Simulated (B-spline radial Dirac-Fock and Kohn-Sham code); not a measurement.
**Np¹⁴⁺: eigenvalues, ΔSCF and the reference**

System: Np¹⁴⁺ in the configuration [Xe] 4f14 5d10 6s1.

The density-functional columns are spherical, spin-unpolarised Dirac-Kohn-Sham results without Breit or QED terms: −ε is minus the orbital energy of the initial state and ΔSCF the difference of two total energies. The reference in the last column comes from Dirac-Fock (average of configuration) total-energy differences with a finite nucleus, the Breit interaction including its frequency dependence, and self-energy and vacuum-polarisation corrections. All numbers are from a radial atomic solver, in eV; a selection of levels is shown. The Kohn-Sham columns are given as differences from the reference. For the 1s level of heavy atoms much of the gap between ΔSCF and the reference is the Breit and QED part, -764.4 eV here; for other levels the error of the functional can be larger.

| level | LDA −ε − DF | LDA ΔSCF − DF | Dirac-Fock |
| --- | --- | --- | --- |
| 1s | -29.3 | +761.9 | 118916.0 |
| 2s | -192.0 | -33.8 | 22683.8 |
| 2p1/2 | -116.7 | +89.1 | 21851.6 |
| 2p3/2 | -160.2 | -0.1 | 17860.5 |
| 3s | -123.4 | -70.4 | 5998.7 |
| 3p1/2 | -98.2 | -41.1 | 5622.8 |
| 3p3/2 | -100.1 | -50.5 | 4692.5 |
| 3d3/2 | -75.3 | -16.6 | 4102.8 |
| 3d5/2 | -78.4 | -22.2 | 3917.6 |
| 4s | -75.5 | -48.4 | 1755.6 |
| 4p1/2 | -64.8 | -37.5 | 1585.3 |
| 4p3/2 | -63.4 | -38.2 | 1338.7 |
| 4d3/2 | -48.6 | -23.3 | 1067.2 |
| 4d5/2 | -48.4 | -23.7 | 1021.9 |
| 4f5/2 | -26.8 | -1.1 | 662.5 |
| 4f7/2 | -27.2 | -1.8 | 651.0 |
| 5p1/2 | -24.1 | -8.5 | 512.6 |
| 5p3/2 | -24.7 | -10.3 | 451.9 |
| 5d3/2 | -12.4 | +1.1 | 344.2 |
| 5d5/2 | -12.6 | +0.6 | 334.6 |
| 6s | -4.3 | +4.7 | 252.0 |

For the outermost level NIST gives 252 ± 3 eV (theoretical); the differences from it are LDA −ε -4.24, LDA ΔSCF +4.71, Dirac-Fock +0.02 eV.

Values without a named source are computed, but for edge energies of neutral atoms, which are taken from tables.
